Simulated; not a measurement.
Results of a calculation; reference values are marked as such.
All-electron atom: Kr2+ in [Ar] 3d10 4s2 4p4. Code: a radial shooting solver on a logarithmic mesh with Libxc functionals. Model: scalar-relativistic Kohn-Sham, r2SCAN, spin-polarised, spherical densities, finite nucleus; open shells are filled with parallel spins first; meta-GGA in the generalised Kohn-Sham scheme; Fermi nuclear charge, rms radius 4.1884 fm.

Normalised radial functions P(r) = r R(r), r in bohr:

```
   r/bohr * 3p down, o 4p up, + 4d down (the largest magnitude, 1.44, reaches the edge; | marks zero, & curves that meet)
  0.00431                             &
 0.005703                             &
 0.007546                             &*
  0.01006                             &*
  0.01332                             &*
  0.01762                             +o*
  0.02331                             +o  *
  0.03109                             + o   *
  0.04114                             +  o    *
  0.05444                             +   o      *
  0.07203                             |+  o         *
  0.09607                             |+   o         *
   0.1271                             | + o        *
   0.1682                             | o+  *
   0.2225                        *  o |   +
   0.2968            *          o     |   +
   0.3927   *                 o       |    +
   0.5196  *                     o    |  +
   0.6875         *                   |&
   0.9096                  *       +  |        o
    1.213                      +  *   |              o
    1.605                   +        *|               o
    2.124                  +          *           o
     2.81                  +          *      o
    3.748                     +       * o
    4.959                        +    *o
    6.562                           + &
    8.682                            +&
```

3p down: eigenvalue -224.95 eV, 1 radial node at r = 0.200 bohr, <r> = 0.539 bohr, 90 % of the charge inside 0.821 bohr. 4p up: eigenvalue -32.459 eV, 2 radial nodes at r = 0.194, 0.668 bohr, <r> = 1.72 bohr, 90 % of the charge inside 2.56 bohr. 4d down (empty): eigenvalue -10.106 eV, 1 radial node at r = 0.732 bohr, <r> = 2.86 bohr, 90 % of the charge inside 4.55 bohr.

Time and hardware: the run behind this took 0.22 s of wall time on one thread (processor not recorded).
